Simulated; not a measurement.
Pb II, 81 electrons, occupied as [Hg] 6p1. All-electron calculation, scalar-relativistic Kohn-Sham, PBEsol, spin-polarised, spherical densities, finite nucleus; open shells are filled with parallel spins first (spin-orbit coupling, left out, can overturn this in heavy ions); Fermi nuclear charge, rms radius 5.5012 fm. Program: a radial shooting solver on a logarithmic mesh with Libxc functionals.

Unscreened Slater integrals over Kohn-Sham orbitals (hartree). They are taken over the spin-up orbitals.

\begin{tabular}{lr}
integral & value \\ \hline
F0(6p,6p) & 0.30273 \\
F2(6p,6p) & 0.16347 \\
F0(6p,6s) & 0.33956 \\
G1(6p,6s) & 0.20470 \\
F0(6p,5d) & 0.37579 \\
F2(6p,5d) & 0.11330 \\
G1(6p,5d) & 0.045986 \\
G3(6p,5d) & 0.037792 \\
F0(6p,5p) & 0.38586 \\
F2(6p,5p) & 0.082339 \\
G0(6p,5p) & 0.013431 \\
G2(6p,5p) & 0.018020 \\
F0(6s,6s) & 0.40068 \\
F0(6s,5d) & 0.47585 \\
G2(6s,5d) & 0.10190 \\
F0(6s,5p) & 0.49674 \\
G1(6s,5p) & 0.036469 \\
F0(5d,5d) & 0.69359 \\
F2(5d,5d) & 0.36037 \\
F4(5d,5d) & 0.23976 \\
F0(5d,5p) & 0.78199 \\
F2(5d,5p) & 0.39174 \\
G1(5d,5p) & 0.47580 \\
G3(5d,5p) & 0.29560 \\
F0(5p,5p) & 0.92025 \\
F2(5p,5p) & 0.49604 \\
\end{tabular}

Derived for the open shells (J is the average intra-shell exchange parameter used in DFT+U). 6p: J = F2/5 = 0.03269 hartree.

The calculation behind this took 0.45 s of wall time on one thread (processor not recorded).
